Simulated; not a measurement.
Basis sets compared for (iPr2Al-mu-Cl)2 (C₁₂H₂₈Al₂Cl₂). The state is a singlet with charge 0. Geometry r2SCAN-D4/def2-SVP. The program on 2 threads of AMD EPYC 7R13 on a shared host and a share (18 GiB) of an NVIDIA H100 80GB HBM3; times are rough, and most runs start from earlier orbitals.

Cartesian coordinates in Å:
```
Al -0.9041 -0.8928 -0.8530
C -0.3911 -0.9291 -2.7518
C -1.4400 -0.2276 -3.6278
C -0.1519 -2.3726 -3.2211
C -2.3358 -1.9811 -0.0500
C -1.8171 -3.3979 0.2547
C -3.0363 -1.3798 1.1740
Cl -1.0678 1.3438 -0.1827
Al 0.9879 1.1567 0.9186
C 0.7057 1.4187 2.8462
C -0.4196 0.5740 3.4543
C 0.5063 2.9134 3.1474
C 2.3725 2.0496 -0.1552
C 3.7535 1.8085 0.4777
C 2.3735 1.6858 -1.6442
Cl 1.0343 -1.1306 0.4436
H 0.5622 -0.3745 -2.8498
H -2.4275 -0.7198 -3.5589
H -1.5803 0.8301 -3.3464
H -1.1536 -0.2456 -4.6962
H 0.1564 -2.4089 -4.2830
H 0.6368 -2.8793 -2.6381
H -1.0678 -2.9855 -3.1381
H -3.0868 -2.0705 -0.8651
H -1.3557 -3.8830 -0.6235
H -1.0576 -3.3829 1.0565
H -2.6333 -4.0605 0.5984
H -3.8589 -2.0298 1.5262
H -3.4659 -0.3848 0.9694
H -2.3368 -1.2631 2.0201
H 1.6615 1.1050 3.3184
H -0.2644 -0.5057 3.2916
H -0.5035 0.7335 4.5455
H -1.3988 0.8346 3.0156
H 1.3398 3.5351 2.7766
H 0.4203 3.1007 4.2342
H -0.4212 3.2989 2.6863
H 2.1475 3.1344 -0.0694
H 4.5488 2.3581 -0.0598
H 4.0318 0.7392 0.4456
H 3.7969 2.1271 1.5338
H 2.5848 0.6121 -1.7942
H 1.4057 1.9010 -2.1275
H 3.1497 2.2451 -2.1989
```

Single mean-field runs in def2-TZVP are fitted with def2-universal-jkfit.

Binding counts from free atoms (Al doublet, C triplet, Cl doublet, H doublet) in the same basis, without a counterpoise term.

```json
{"level": "PBE-D4/def2-SVP", "functions": "380", "energy (Eh)": "-1877.5168", "HOMO (eV)": "-5.52", "LUMO (eV)": "-0.57", "binding per atom (eV)": "4.12", "wall time": "3.6 s"}
{"level": "PBE0-D4/def2-SVP", "functions": "380", "energy (Eh)": "-1877.7526", "HOMO (eV)": "-6.76", "LUMO (eV)": "0.22", "binding per atom (eV)": "4.09", "wall time": "3.5 s"}
```

(1) Estimate the rows for PBE-D4/def2-TZVP (with forces), PBE0-D4/def2-TZVP.

Answers

(1) 
```csv
level,functions,energy (Eh),HOMO (eV),LUMO (eV),binding per atom (eV),wall time
PBE-D4/def2-TZVP (with forces),688,-1878.5131,-5.57,-0.75,4.08,4.9 s
PBE0-D4/def2-TZVP,688,-1878.7272,-6.76,0.06,4.05,4.7 s
```
